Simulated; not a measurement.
Species: Lr I. Configuration: [Rn] 5f14 7s2 7p1.

Calculated with a radial shooting solver on a logarithmic mesh with Libxc functionals: scalar-relativistic Kohn-Sham, LDA (Slater exchange, Perdew-Wang correlation), spin-polarised, spherical densities, finite nucleus; open shells are filled with parallel spins first (spin-orbit coupling, left out, can overturn this in heavy ions); Fermi nuclear charge, rms radius 5.95 fm (estimated from 0.836 A^(1/3) + 0.57 fm); hard spherical wall at 2 bohr.

Energy parts (Ry):
| part | energy |
|---|---|
| total | -74893.1908 |
| kinetic | 93331.2489 |
| electron-nucleus | -195076.1089 |
| Hartree | 27991.5380 |
| exchange-correlation | -1139.8688 |

Orbitals (lengths in bohr, moments of r in powers of bohr; <r^-3> diverges for s and p1/2):
orbital  occ.  eigenvalue (Ry)  <r^-3>  <1/r>       <r^4>
1s up       1        -11285.63       -  152.8   1.047e-07
1s down     1        -11285.62       -  152.8   1.047e-07
2s up       1        -2203.308       -  36.11  0.00001347
2s down     1        -2203.302       -  36.11  0.00001347
2p up       3        -1744.822   78040  27.98  0.00001405
2p down     3        -1744.813   78040  27.98  0.00001405
3s up       1        -571.1036       -  13.13   0.0004746
3s down     1        -571.0964       -  13.13   0.0004746
3p up       3        -446.9861   19800  10.89   0.0006269
3p down     3        -446.9784   19800  10.89   0.0006268
3d up       5        -357.5375    1955  9.950   0.0004936
3d down     5        -357.5302    1955  9.950   0.0004936
4s up       1        -150.3019       -  5.756    0.009111
4s down     1        -150.2918       -  5.756    0.009110
4p up       3        -109.9897    5514  4.881     0.01359
4p down     3        -109.9790    5514  4.881     0.01359
4d up       5        -75.94181   506.1  4.395     0.01664
4d down     5        -75.93062   506.2  4.395     0.01663
4f up       7        -42.12907   117.5  4.053     0.01641
4f down     7        -42.11821   117.5  4.053     0.01641
5s up       1        -31.07469       -  2.676      0.1461
5s down     1        -31.05624       -  2.676      0.1461
5p up       3        -18.10507    1441  2.241      0.2601
5p down     3        -18.08649    1441  2.241      0.2599
5d up       5         -6.45832   108.9  1.863      0.5104
5d down     5         -6.43706   109.0  1.864      0.5096
6s up       1         -0.68838       -  1.179       2.284
6s down     1         -0.65534       -  1.179       2.281
6p up       3          2.91188   353.6  1.065       3.087
6p down     3          2.94645   353.8  1.065       3.082
5f up       7          4.02967   14.59  1.369       1.387
5f down     7          4.05703   14.62  1.371       1.384
6d up       0          7.18556   41.15  1.054       3.721
6d down     0          7.22276   41.18  1.055       3.714
7s up       1         12.51373       -  1.202       4.128
7s down     1         12.56681       -  1.203       4.124
6f up       0         12.94261   15.22  1.202       3.736
6f down     0         12.98261   15.23  1.202       3.730
7p up       1         17.12872   612.9  1.232       4.033
7p down     0         17.18465   613.0  1.232       4.032

The highest occupied level is 7p up at 233.05 eV. The configuration is held as typed, so some empty levels lie below it. The density falls to 0.001 e/bohr^3 at r = 1.98 bohr. The pressure on the wall is 35900 GPa.

The calculation behind this took 0.34 s of wall time on one thread (processor not recorded).
